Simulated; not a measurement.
Results at the PBE0-D4/def2-TZVP geometry: LUMO energy (ωB97M-V/def2-TZVPP) 1.89 eV; HOMO energy (B3LYP/def2-TZVPP) -6.45 eV; LUMO energy (B3LYP/def2-TZVPP) 0.02 eV.

Each molecule was computed in one conformer, which needn't be the lowest.

Question: Which molecule gave them?
A. `OC1([SiH3])CC1`
B. `C=CNCF`
C. `CB/N=[CH]\[GaH2]`
D. `C=C(C)O[SiH3]`

Answer: D. The others give `OC1([SiH3])CC1`: 2.12, -7.15, 0.29; `C=CNCF`: 2.43, -6.19, 0.37; `CB/N=[CH]\[GaH2]`: -0.08, -6.37, -2.41.

B3LYP here is the variant with VWN-RPA as its local correlation; programs differ in this.

Wall-clock times of runs on species here: PBE0-D4/def2-TZVP vibrational analysis (2 runs), 2.5 to 3.8 min each. They ran on 4 threads of Arm Neoverse V1 or Intel Xeon Platinum 8488C. Shared hosts; development build.
